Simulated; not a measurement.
The numbers below are computed, except where a source is named.
Th5+, 85 electrons, occupied as [Hg] 6p5.

Level of theory: Dirac Kohn-Sham, BLYP, spin-unpolarised, spherical densities, finite nucleus; open shells fill j = l - 1/2 first; Fermi nuclear charge, rms radius 5.7848 fm (a radial shooting solver on a logarithmic mesh with Libxc functionals).

Energy parts (eV):
part                       energy
total                  -721614.67
kinetic                 872678.80
electron-nucleus      -1847846.27
Hartree                 266045.88
exchange-correlation    -12493.08

Orbitals (lengths in bohr, moments of r in powers of bohr; r(max) is where P^2 peaks):
1s1/2: occ. 2; eigenvalue (eV) -109721.1; <r> 0.01411; r(max) 0.008453; <r^4> 2.205e-07; small-component weight 1.21e-01
2s1/2: occ. 2; eigenvalue (eV) -20364.78; <r> 0.05847; r(max) 0.05021; <r^4> 0.00003024; small-component weight 2.84e-02
2p1/2: occ. 2; eigenvalue (eV) -19643.70; <r> 0.04745; r(max) 0.03601; <r^4> 0.00001738; small-component weight 2.85e-02
2p3/2: occ. 4; eigenvalue (eV) -16210.27; <r> 0.05741; r(max) 0.04469; <r^4> 0.00003170; small-component weight 2.43e-02
3s1/2: occ. 2; eigenvalue (eV) -5138.374; <r> 0.1521; r(max) 0.1416; <r^4> 0.001077; small-component weight 9.71e-03
3p1/2: occ. 2; eigenvalue (eV) -4806.577; <r> 0.1430; r(max) 0.1311; <r^4> 0.0009162; small-component weight 9.67e-03
3p3/2: occ. 4; eigenvalue (eV) -4020.253; <r> 0.1610; r(max) 0.1484; <r^4> 0.001421; small-component weight 8.44e-03
3d3/2: occ. 4; eigenvalue (eV) -3483.416; <r> 0.1390; r(max) 0.1144; <r^4> 0.0009053; small-component weight 8.33e-03
3d5/2: occ. 6; eigenvalue (eV) -3322.008; <r> 0.1443; r(max) 0.1190; <r^4> 0.001028; small-component weight 8.02e-03
4s1/2: occ. 2; eigenvalue (eV) -1326.585; <r> 0.3316; r(max) 0.3155; <r^4> 0.02218; small-component weight 3.49e-03
4p1/2: occ. 2; eigenvalue (eV) -1177.365; <r> 0.3303; r(max) 0.3116; <r^4> 0.02270; small-component weight 3.39e-03
4p3/2: occ. 4; eigenvalue (eV) -974.6656; <r> 0.3664; r(max) 0.3455; <r^4> 0.03397; small-component weight 2.92e-03
4d3/2: occ. 4; eigenvalue (eV) -733.8310; <r> 0.3643; r(max) 0.3337; <r^4> 0.03626; small-component weight 2.71e-03
4d5/2: occ. 6; eigenvalue (eV) -696.3291; <r> 0.3752; r(max) 0.3435; <r^4> 0.04060; small-component weight 2.59e-03
4f5/2: occ. 6; eigenvalue (eV) -380.4087; <r> 0.3676; r(max) 0.2941; <r^4> 0.04563; small-component weight 2.25e-03
4f7/2: occ. 8; eigenvalue (eV) -370.8465; <r> 0.3731; r(max) 0.2984; <r^4> 0.04825; small-component weight 2.20e-03
5s1/2: occ. 2; eigenvalue (eV) -328.4610; <r> 0.6978; r(max) 0.6608; <r^4> 0.4164; small-component weight 1.09e-03
5p1/2: occ. 2; eigenvalue (eV) -271.4689; <r> 0.7280; r(max) 0.6816; <r^4> 0.5067; small-component weight 1.00e-03
5p3/2: occ. 4; eigenvalue (eV) -224.8649; <r> 0.8068; r(max) 0.7533; <r^4> 0.7633; small-component weight 8.44e-04
5d3/2: occ. 4; eigenvalue (eV) -141.0355; <r> 0.9106; r(max) 0.8207; <r^4> 1.335; small-component weight 6.60e-04
5d5/2: occ. 6; eigenvalue (eV) -134.1450; <r> 0.9384; r(max) 0.8446; <r^4> 1.506; small-component weight 6.26e-04
5f5/2: occ. 0; eigenvalue (eV) -48.7982; <r> 1.394; r(max) 1.114; <r^4> 9.302; small-component weight 2.93e-04
5f7/2: occ. 0; eigenvalue (eV) -48.0119; <r> 1.417; r(max) 1.133; <r^4> 9.906; small-component weight 2.84e-04
6s1/2: occ. 2; eigenvalue (eV) -90.4677; <r> 1.502; r(max) 1.401; <r^4> 8.793; small-component weight 2.84e-04
6p1/2: occ. 2; eigenvalue (eV) -73.2402; <r> 1.648; r(max) 1.520; <r^4> 12.99; small-component weight 2.37e-04
6p3/2: occ. 3; eigenvalue (eV) -64.3189; <r> 1.824; r(max) 1.685; <r^4> 19.33; small-component weight 1.97e-04
7s1/2: occ. 0; eigenvalue (eV) -38.1154; <r> 2.999; r(max) 2.911; <r^4> 132.6; small-component weight 8.83e-05

The highest occupied level is 6p3/2 at -64.319 eV. The electron density at the nucleus is 5.219e+06 e/bohr^3. Summed over all electrons, <r^2> = 42.58 bohr^2, which gives a Langevin (diamagnetic) susceptibility term of -33.7 x 10^-6 cm^3/mol. For comparison, the ionisation energy in NIST's Atomic Spectra Database is 69 eV (theoretical). In exact Kohn-Sham theory the highest level is minus the ionisation energy, but local and semilocal functionals leave it too shallow, through self-interaction and a potential that decays too fast; potentials with the right tail come closer. The density falls to 0.001 e/bohr^3 at r = 3.37 bohr.

Beside tabulated values, note that spin-unpolarised runs miss the spin-polarisation part of the exchange energy of open shells.

Time and hardware: the run behind this needed 0.19 s on one thread (processor not recorded).
